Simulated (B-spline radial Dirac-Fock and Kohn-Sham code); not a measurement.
# What relativity does to the binding energies of Es⁸¹⁺

System: einsteinium as Es⁸¹⁺, configuration [Ne] 3s2 3p6.

Both columns are ΔSCF binding energies of the configuration average from a radial B-spline solver: non-relativistic Hartree-Fock with a point nucleus, and Dirac-Fock with a finite nucleus and the Coulomb interaction alone, averaged over the two j levels with weights 2j+1.

```tsv
shell	Hartree-Fock (eV)	Dirac-Fock (eV)	shift (eV)	shift (%)
1s	124929.6	146920.9	+21991.25	+17.60
2s	27854.2	34260.3	+6406.11	+23.00
2p	27272.3	29642.4	+2370.09	+8.69
3s	11477.7	13446.7	+1968.98	+17.15
3p	11224.0	12092.5	+868.57	+7.74
```

Relativity binds 1s, 2s, 2p, 3s, 3p more strongly, among those listed most of all 2s in relative terms.

Values without a named source are computed, but for edge energies of neutral atoms, which are taken from tables.
